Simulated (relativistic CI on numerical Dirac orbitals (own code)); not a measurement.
## Radial parameters of Md41+

Computed by Dirac-Coulomb-Breit CI, separate exchange-only KLI orbitals for each configuration, QED by a radiative potential, unscaled Slater integrals (own radial code, finite nucleus).

Slater integrals F^k, G^k are unscaled and averaged over j, outside the closed core [Kr]; ζ comes from projecting the Hamiltonian with its Breit term on Σ l·s of the shell.

- 4d10.4f13.5s: ζ(4f) = 47220, G^3(4f,5s) = 53059 cm⁻¹; <r>(4f) = 0.2845, <r^2>(4f) = 0.09272, <r>(5s) = 0.504, <r^2>(5s) = 0.2836 (bohr units).
- 4d10.4f12.5s2: F^2(4f,4f) = 371590, F^4(4f,4f) = 242410, F^6(4f,4f) = 177330, ζ(4f) = 47911 cm⁻¹; <r>(4f) = 0.2828, <r^2>(4f) = 0.0916 (bohr units).
- 4d10.4f13.5p: ζ(4f) = 47312, F^2(4f,5p) = 150130, G^2(4f,5p) = 44658, G^4(4f,5p) = 42619, ζ(5p) = 763090 cm⁻¹; <r>(4f) = 0.2843, <r^2>(4f) = 0.09263, <r>(5p) = 0.5434, <r^2>(5p) = 0.3312 (bohr units).

Averages of the first 10 configurations, taken without configuration mixing, which lowers the lowest level and can move excited configurations by several eV; other configurations of the list can lie among them:

```tsv
Configuration	Parity	States	Average energy above the lowest level (eV)
4d10.4f14	even	1	0.2
4d10.4f13.5s	odd	28	282.6
4d10.4f12.5s2	even	91	579.7
4d10.4f13.5p	even	84	465.9
4d10.4f12.5s.5p	odd	1092	759.0
4d10.4f13.5d	odd	140	664.6
4d10.4f12.5p2	even	1365	946.8
4d10.4f12.5s.5d	even	1820	961.3
4d9.4f14.5s	even	20	736.0
4d9.4f13.5s2	odd	140	1029.9
```

Time and hardware: the run behind this needed 1.3 s on one thread (processor not recorded).
